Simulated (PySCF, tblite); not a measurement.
Compound: C₆H₁₁BF₂O.
Geometry (GFN2-xTB, Å), atoms numbered from 1 in this order:
```
atom  x, y, z in Å
C1     3.541    0.720   -0.180
O2     2.490    0.531    0.730
C3     1.261    0.247    0.105
C4     0.201    0.062    1.196
C5    -1.130   -0.289    0.596
C6    -1.375   -1.750    0.419
C7    -1.999    0.672    0.243
B8    -3.392    0.531   -0.393
F9    -4.022   -0.604   -0.664
F10   -4.098    1.601   -0.727
H11    3.343    1.566   -0.851
H12    4.431    0.925    0.411
H13    3.706   -0.178   -0.790
H14    1.351   -0.667   -0.504
H15    0.971    1.072   -0.565
H16    0.542   -0.729    1.865
H17    0.140    0.992    1.762
H18   -2.243   -1.948   -0.199
H19   -1.533   -2.207    1.396
H20   -0.500   -2.224   -0.024
H21   -1.693    1.695    0.434
```

Jobs on this species (21 atoms, 78 electrons) with PySCF (density fitting) and tblite. Hardware of each: Arm Neoverse V1, one thread, no GPU (shared host). Other jobs ran on the host; a repeat could differ by tens of per cent or more.

```tsv
level and settings	work	basis functions	SCF cycles	wall time
PBE0/pcSseg-1	shieldings, charges and field gradients	225	?	?
GFN2-xTB	L-BFGS relaxation	–	–	–
GFN2-xTB	Hessian by finite differences	–	–	–
```

Problem. Fill in the missing figures.

Solution. 
- PBE0/pcSseg-1; shieldings, charges and field gradients: 43 s, 14 SCF cycles
